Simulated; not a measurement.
Reaction: BH3S (SMILES BS) → BH2S (SMILES [BH]S, doublet) + H (doublet) (the B-H bond breaks)
Each species at its own B3LYP-D3(BJ)/def2-TZVP minimum.

Wanted: bond dissociation energy (enthalpy at 298 K, B3LYP-D3(BJ) rigid-rotor harmonic-oscillator terms), in kJ/mol. UHF or UKS for unpaired electrons; spin-orbit terms are left out. CBS(X,Y): correlation extrapolated as X^-3, Hartree-Fock from the larger set (Q,5: extrapolated as (X+1)exp(-9√X)). A bracket is a step between two methods taken in the basis named. The functionals are non-relativistic, so their misses hold any scalar relativity. Double hybrids freeze cores in their MP2 part. '+ core + X2C': CCSD(T) terms for core correlation (cc-pwCVTZ, 1s frozen past Ne) and scalar relativity (cc-pVTZ-DK). Where a partner has so few electrons that a lower coupled-cluster level is exact, that level stands in.

CCSD(T)/CBS(cc-pV(Q+d)Z,cc-pV(5+d)Z) + [CCSDT(Q) - CCSD(T)]/cc-pV(T+d)Z + [CCSDTQ - CCSDT(Q)]/cc-pV(D+d)Z + core + X2C gives 438.0 kJ/mol.

Task: How far off this value is PBE/def2-TZVPD, in which direction, and which of these levels come nearer: r2SCAN/def2-TZVPD, PBE0/def2-TZVPD, B2PLYP/def2-TZVPD, CCSD(T)/CBS(cc-pV(Q+d)Z,cc-pV(5+d)Z) + core + X2C?

Result: PBE gives 415.7 kJ/mol, 22.3 kJ/mol below it. Differences of the others: r2SCAN/def2-TZVPD -24.0; PBE0/def2-TZVPD -19.1; B2PLYP/def2-TZVPD -7.3; CCSD(T)/CBS(cc-pV(Q+d)Z,cc-pV(5+d)Z) + core + X2C 0.5 kJ/mol. Nearer than PBE: PBE0/def2-TZVPD, B2PLYP/def2-TZVPD, CCSD(T)/CBS(cc-pV(Q+d)Z,cc-pV(5+d)Z) + core + X2C.
